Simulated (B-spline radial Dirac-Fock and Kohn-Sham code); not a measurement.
## M5 emission of Cf⁶⁺

System: the Cf⁶⁺ ion, configuration [Rn] 5f6.

The computed values come from a B-spline atomic structure program: independent-particle radiative and Coulomb Auger rates from relativistic LDA hole-state orbitals, with Dirac-Fock energies.

```tsv
line	multipole	energy (eV)	width (meV)	share (%)
Mζ1 (M5-N3)	E1	2952.9	6.50	2.58
Mα2 (M5-N6)	E1	3711.8	11.2	4.45
Mα1 (M5-N7)	E1	3727.7	219	87.1
M5-O3	E1	3993.8	1.61	0.638
M5-P3	E1	4250.8	0.333	0.132
M5-O6	E1	4256.0	0.611	0.243
M5-O7	E1	4258.0	12.0	4.78
```

The listed lines hold 100.0 % of the radiative rate. The radiative width is 0.252 eV in the length form and 0.253 eV in the velocity form; the two differ because the transition energies are not eigenvalue differences of the potential that gave the orbitals.
